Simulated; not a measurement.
Reaction (redistribution): `CCB(Cl)Br` + `[SH][In]([Cl])[Cl]` → `CCB(S)Cl` + `[Cl][In]([Cl])[Br]`

Isolated molecules relaxed with PBE0-D4/def2-TZVP; ΔE leaves out vibrations. CCSD(T)/CBS adds triple-zeta CCSD(T) − MP2 to the extrapolated MP2 energy (def2 sets, frozen cores). Functionals use def2-TZVPP. HSE06 is defined as in plane-wave codes. def2 core potentials past Kr. For Br, In outer-core shells are correlated without core-valence functions, which leaves a few kJ/mol of doubt a bond. Scalar relativity is left out up to krypton. One conformer a species, not always the lowest.

`CCB(Cl)Br`:

Z-matrix (Å, degrees):
```
C
C 1 1.522
H 1 1.092 2 111.1
H 1 1.092 2 111.3 3 120.2
H 1 1.092 2 111.3 3 -120.2
B 2 1.556 1 117.5 3 179.9
H 2 1.099 1 110.9 3 -57.1
H 2 1.099 1 110.9 3 57.2
Br 6 1.919 2 119.5 1 179.6
Cl 6 1.744 2 122.8 1 -0.4
```

`[SH][In]([Cl])[Cl]`:

Z-matrix (Å, degrees):
```
In
S 1 2.354
Cl 1 2.309 2 121.0
Cl 1 2.303 2 121.9 3 -180.0
H 2 1.345 1 92.0 3 -0.3
```

`CCB(S)Cl`:

Cartesian coordinates in Å:
```
C 0.424 -1.291 0.642
C 0.372 0.195 0.297
B -0.477 0.579 -0.959
S -1.402 2.103 -1.138
Cl -0.532 -0.486 -2.364
H 0.798 -1.878 -0.198
H 1.077 -1.473 1.498
H -0.567 -1.673 0.893
H 1.390 0.552 0.080
H 0.044 0.777 1.164
H -1.128 2.595 0.083
```

`[Cl][In]([Cl])[Br]`:

```xyz
4

Cl   -1.930   -1.227    0.311
In   -0.010   -0.001    0.020
Cl    0.881    1.101    1.827
Br    1.059    0.128   -2.158
```

| level | ΔE (kcal/mol) | difference from CCSD(T)/CBS |
| --- | --- | --- |
| LDA (SPW92) | -6.9 | 0.8 |
| B2PLYP | -8.0 | -0.3 |
| BLYP | -7.9 | -0.2 |
| r2SCAN | -7.9 | -0.2 |
| HSE06 | -8.1 | -0.4 |
| CAM-B3LYP | -8.5 | -0.8 |
| CCSD/def2-SVP | -10.1 | -2.4 |
| HF/def2-TZVPP | -10.4 | -2.7 |
| HF/def2-QZVPP | -10.5 | -2.8 |
| MP2/def2-QZVPP | -6.9 | 0.8 |
| CCSD(T)/CBS | -7.7 | 0 |

(1) What do rigid-rotor, harmonic-oscillator terms from PBE0-D4/def2-TZVP frequencies (298.15 K, 1 bar) make of the CCSD(T)/CBS value? (Best estimate.)

Largest T1 diagnostic among the species: 0.013.

Results:

(1) The program gave: ΔZPE = +0.7 kcal/mol, ΔH = -7.2 kcal/mol, ΔS = -5 J/(mol·K), ΔG = -6.8 kcal/mol. Modes under 50 cm⁻¹ make the entropy rough.

At CCSD(T), def2-SVP lies −2.2 kcal/mol from the extrapolated value and def2-TZVPP +0.4 kcal/mol. In def2-TZVPP, CCSD(T) changes the Hartree–Fock value by +3.1 kcal/mol (the triples alone add +0.3 kcal/mol) and MP2 changes it by +3.7 kcal/mol. Leaving LDA and LC-ωPBE aside and taking each functional with its dispersion term where it has one, the values, not all of them listed here, spread over 1.6 kcal/mol, from BHLYP-D4 to PBE-D4.

CCSD(T)/CBS has its own doubt, a few kJ/mol and more with outer-core shells, so smaller differences from it don't rank the levels.

Wall-clock times of runs on species here (4 to 11 atoms): PBE-D4/def2-TZVPP single point (4 runs), 2.1 to 3.1 s each; BHLYP-D4/def2-TZVPP single point (4 runs), 3.3 to 4.7 s each; PBE0-D4/def2-TZVPP single point (4 runs), 3 to 4.3 s each; MP2/def2-QZVPP single point (4 runs), 11 to 23 s each; PBE0-D4/def2-TZVP relaxation (4 runs), 19 to 34 s each; PBE0-D4/def2-TZVP vibrational analysis (4 runs), 75 s to 2.9 min each. They ran on 2 to 4 threads of Arm Neoverse V1 (where recorded). Some hosts were shared with other jobs. The program was a development build.
